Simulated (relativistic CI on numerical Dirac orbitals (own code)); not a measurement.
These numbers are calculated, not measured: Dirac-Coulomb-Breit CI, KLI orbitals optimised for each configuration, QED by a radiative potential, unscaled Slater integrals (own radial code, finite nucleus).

Configurations in the expansion (outside the closed core [Ne]): 3s²3p², 3s²3p3d, 3s3p³, 3s²3d², 3p⁴, 3s3p²3d, 3p²3d², 3s3p3d², 3p³3d, 3s²3d4s, 3s²3d4p, 3s²3p4s, 3s3p3d4s, 3s²3p4p, 3p³4s, 3s3p3d4p, 3s²3p4d, 3s²3p4f, 3p³4p, 3s3p²4s, 3p²3d4s, 3s3p²4p, 3p²3d4p, 3s3p²4d, 3s3p²4f, 3s²4s², 3s²3p5s, 3s²4s4p, 3s²3p5p, 3s²3p5d, 3s²3p5f, 3s²4p², 3s²3p5g, 3s3p4s², 3s3p4s4p, 3s3p²5s. Levels of other configurations are missing.

At this charge energies of transitions that change n are usually good to better than 1 %, and those within a shell (Δn = 0) to a few per cent.

Outline of the computed level scheme of No LXXXIX. Lowest level of each configuration: 3s²3p² ³P0 at 0.00 eV; 3s3p³ ³P°2 at 2064.91 eV; 3s²3p3d ³F°2 at 2101.30 eV; 3s3p²3d ³D1 at 2402.74 eV; 3p⁴ ³P2 at 4179.55 eV; 3s²3d² ³F2 at 4263.03 eV.

Some strong electric-dipole decays among the lowest 45 levels: 3s²3p3d ³D°1 → 3s²3p² ³P0 (1.1e+14 s⁻¹); 3s3p²3d ³D1 → 3s3p³ ¹P°1 (1.1e+14 s⁻¹); 3s²3p3d ³P°1 → 3s²3p² ³P1 (9.8e+13 s⁻¹); 3s3p³ ¹D°2 → 3s²3p² ¹D2 (9.4e+13 s⁻¹); 3s²3p3d ³P°0 → 3s²3p² ³P1 (7.8e+13 s⁻¹); 3s²3d² ³P0 → 3s3p³ ¹P°1 (7.5e+13 s⁻¹); 3s3p²3d ³D2 → 3s3p³ ³P°2 (6.2e+13 s⁻¹); 3s3p³ ³P°1 → 3s²3p² ¹D2 (5.8e+13 s⁻¹).

LS names give the leading component of a level, which can be under half, so a name can repeat, a term be missing and a line seem to break the LS rules.

The run behind this took 2.9 s of wall time on one thread (processor not recorded).
